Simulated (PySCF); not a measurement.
Isomers of C2H4SSi, mass 87.980 u with the commonest isotopes. Method: PBE0/def2-SVPD in PySCF (dipole) on a GFN2-xTB geometry, gas phase. One conformer each, none proved a minimum here; rigid rotors.

Question: Order these by rotational constant A, largest first.
A. `C1=CS[SiH2]1`
B. `[SiH3]C=C=S`
C. `[CH:1]#[C:2][SiH2:3][SH:4]` with C2–Si3–S4–H -59°

Answer: B (20366 MHz), C (10169 MHz), A (7480 MHz).

Question: Order these by rotational constant C, largest first.
A. `[SiH3]C=C=S`
B. `C1=CS[SiH2]1`
C. `[CH:1]#[C:2][SiH2:3][SH:4]` with C2–Si3–S4–H -59°

Answer: B (3203 MHz), C (1975 MHz), A (1659 MHz).

Question: Order these by radius of gyration √(Σ m r²/M), largest first.
A. `C(=S)=C[SiH3]`
B. `C1=CS[SiH2]1`
C. `[CH:1]#[C:2][SiH2:3][SH:4]` with C2–Si3–S4–H -59°

Answer: A (1.869 Å), C (1.719 Å), B (1.352 Å).

| SMILES | point group | Ia (u·Å²) | Ib (u·Å²) | Ic (u·Å²) | κ | μa (D) | μb (D) | μc (D) |
| --- | --- | --- | --- | --- | --- | --- | --- | --- |
| C1=CS[SiH2]1 | Cs | 67.57 | 96.37 | 157.76 | -0.05 | 1.68 | 0.76 | 0.00 |
| C#C[SiH2]S | – | 49.70 | 214.63 | 255.82 | -0.91 | 1.38 | 0.12 | 0.61 |
| [SiH3]C=C=S | – | 24.81 | 285.56 | 304.56 | -0.99 | 1.30 | 0.49 | 0.01 |

Time and hardware: 3 timed runs behind this (TDDFT PBE0/def2-SVPD; inputs of 8 atoms) took 6.2 to 13 s of wall time each, on one thread of Arm Neoverse N1 or Intel Xeon Platinum 8488C. The hosts were shared with other jobs.
